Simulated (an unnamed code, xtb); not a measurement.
One start, two levels: [GeH5O4]+ (intended: SMILES [OH][Ge]([OH])([OH])[OH2+]), reference geometry (rough xTB geometry).

```xyz
10

O      0.8309     1.3422     0.9574
Ge     0.1548     0.4530    -0.2793
O      1.1519    -0.3461    -1.3532
O     -1.3839     0.8820    -0.7689
O     -0.3557    -1.2752     0.8524
H      1.7740     1.3038     1.1463
H      0.8633    -0.5601    -2.2447
H     -1.8123     1.6626    -0.4037
H     -1.0194    -1.2834     1.5563
H     -0.2036    -2.1788     0.5373
```
Charge +1, spin multiplicity 1.

With GFN2-xTB as run in xtb 6.7.1 the first stationary point (minimum) lies 0.004 eV below the start; the intended bonds are there; point group C1.

Q: What does PBE0/def2-TZVP, restricted (unnamed code) give from the same start?

A: The same connectivity: the first stationary point (minimum) lies 0.224 eV below the start; the intended bonds are there; point group C1.
Bond lengths (Å): O1–Ge2 1.714, O1–H6 0.965, Ge2–O3 1.721, Ge2–O4 1.717, Ge2–O5 1.955, O3–H7 0.965, O4–H8 0.965, O5–H9 0.969, O5–H10 0.970; angles (°): Ge2–O1–H6 117.0, O1–Ge2–O3 120.2, O1–Ge2–O4 114.1, O1–Ge2–O5 102.9, O3–Ge2–O4 119.1, O3–Ge2–O5 92.6, O4–Ge2–O5 100.7, Ge2–O3–H7 116.9, Ge2–O4–H8 115.9, Ge2–O5–H9 122.1, Ge2–O5–H10 117.2, H9–O5–H10 110.8.  Bonds are judged by distance (1.2 times the sum of covalent radii, 1.32 for bridging hydrogen, 1.5 where pieces are held stiffly; atoms across a flat four-ring of two O, N, S or halogen bridges, and doubly bridged s-block atoms, are not joined).
